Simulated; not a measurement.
Values are calculated unless marked as measured or tabulated.
Kinetic energies: the exact non-interacting value of the Kohn-Sham orbitals and orbital-free approximations, as 100 (|E| - |E exact|)/|E exact|, negative where the magnitude is too small. Species: Ra [Rn] 7s2; Mo13+ [Ar] 3d10 4s1; Ar [Ar]; Te4+ [Kr] 4d10 5s2; Mo [Kr] 4d5 5s1. Code: a radial shooting solver on a logarithmic mesh with Libxc functionals. Model: non-relativistic Kohn-Sham, exchange-only PBE, spin-polarised, spherical densities, point nucleus. Every spin shell is full or empty, so the densities are truly spherical. Functionals are evaluated on that one density, not self-consistently.

functional            Ra    Mo13+       Ar     Te4+       Mo
exact (hartree)  23092.7  3918.78  526.643  6607.79  3975.05
Thomas-Fermi       -4.46    -5.62    -7.06    -5.24    -5.57
von Weizsacker    -65.72   -55.13   -41.56   -58.94   -55.96
TF + vW           +29.82   +39.25   +51.38   +35.83   +38.47
TF + vW/5          +2.39    +3.36    +4.63    +2.98    +3.24
APBEK              +0.06    +0.18    +0.28    +0.12    +0.14
Thakkar            -0.79    -0.45    -0.10    -0.58    -0.50
Pearson            -0.79    -0.98    -1.42    -0.91    -0.97
LKT               +15.36   +21.13   +29.11   +18.92   +20.54
PG1               +11.96   +16.73   +23.46   +14.86   +16.19
DePristo-Kress     -0.19    -0.02    +0.08    -0.10    -0.06
Ernzerhof          -0.45    -0.28    0.00    -0.40    -0.37

Cost: 5 timed runs behind this took 0.11 to 0.27 s of wall time each (median 0.18 s), on one thread (processor not recorded).
